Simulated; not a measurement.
`[OH][Zn][SiH3]` + HCl → `[SiH3][Zn][Cl]` + H₂O at 400 K and 1 bar (ligand exchange at a Zn–O bond).

Isolated molecules relaxed with PBE0-D4/def2-TZVP; ΔE leaves out vibrations. CBS: MP2 limit from def2 TZ/QZ plus the TZ coupled-cluster correction, frozen cores. This one scheme is used for every species. Scalar relativity is left out up to krypton. One conformer a species, not always the lowest.

```csv
species,CCSD(T)/CBS energy (Eh),H − E (kJ/mol),S (J/(mol·K))
`[OH][Zn][SiH3]`,-2145.05450,125.7,366.0
HCl,-460.38127,29.6,195.4
`[SiH3][Zn][Cl]`,-2529.09474,93.3,338.6
H₂O,-76.37941,69.8,198.6
```

H − E and S are ideal-gas, rigid-rotor, harmonic terms from PBE0-D4/def2-TZVP, for one conformer and one mirror image of each species. 1 Eh = 2625.50 kJ/mol, R = 8.31446 J/(mol·K).

Question: By hand: ΔE, ΔH, ΔS and ΔG.

Answer: ΔE = (-2529.09474) + (-76.37941) − (-2145.05450) − (-460.38127) = -0.03838 Eh = -100.8 kJ/mol. Δ(H − E) = 93.3 + 69.8 − 125.7 − 29.6 = 7.8, so ΔH = -93.0 kJ/mol. ΔS = 338.6 + 198.6 − 366.0 − 195.4 = -24.2 J/(mol·K). ΔG = -93.0 − 400 × (-24.2)/1000 = -83.3 kJ/mol.

Question: By hand: the equilibrium constant, and the temperature at which ΔG would vanish if ΔH and ΔS stayed fixed.

Answer: log₁₀ K = −ΔG/(RT ln 10) = 10.9. ΔG = 0 at ΔH/ΔS = 3843 K, far beyond where these terms or the molecules hold.

ΔH outweighs TΔS. A doubt of 5 kJ/mol in ΔE shifts log₁₀ K by 0.7 here. Other conformers and mirror images would add mixing entropy, several J/(mol·K) or more a flexible species. Modes under 60 cm⁻¹, often nearly free rotors, make the harmonic entropy too high. These are equilibria of isolated gas molecules and say nothing of rates. Largest T1 diagnostic: 0.016 (customary marks: 0.02 for closed shells, 0.045 for open ones).

Wall-clock times of runs on species here (2 to 7 atoms): PBE0-D4/def2-TZVP relaxation (4 runs), 0.65 to 51 s each; PBE0-D4/def2-TZVP vibrational analysis (4 runs), 0.8 s to 2.5 min each. They ran on 2 threads of AMD EPYC 7R43 or Arm Neoverse V2 (where recorded). Some hosts were shared with other jobs. The program was a development build.
